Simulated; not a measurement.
Correlation energies from several functionals, in hartree. Species: Yb+ [Xe] 4f14 6s1; Cm3+ [Rn] 5f7; Ba+ [Xe] 6s1; Cd2+ [Kr] 4d10; At2+ [Hg] 6p3. All-electron calculation, non-relativistic Kohn-Sham, PBE, spin-polarised, spherical densities, point nucleus. Program: a radial shooting solver on a logarithmic mesh with Libxc functionals. Every spin shell is full or empty, so the densities are truly spherical. Functionals are evaluated on that one density, not self-consistently.

functional      Yb+     Cm3+      Ba+     Cd2+     At2+
PW92        -7.0709  -10.023  -5.3203  -4.4725  -8.7635
Wigner      -3.7066  -4.9818  -2.9144  -2.4778  -4.4384
Chachiyo    -6.9899  -9.9128  -5.2529  -4.4135  -8.6691
PBE         -4.1043  -5.9755  -2.9866  -2.4916  -5.1650
LYP         -3.7084  -5.1395  -2.8078  -2.3670  -4.5296
AM05        -6.6431  -9.4838  -4.9644  -4.1667  -8.2699
B95         -5.0918  -7.4833  -3.6661  -3.0327  -6.4295
Tao-Mo      -4.0067  -5.8616  -2.8890  -2.4064  -5.0513

Run times: 5 timed runs behind this took 0.44 to 0.69 s of wall time each (median 0.61 s), on one thread (processor not recorded).
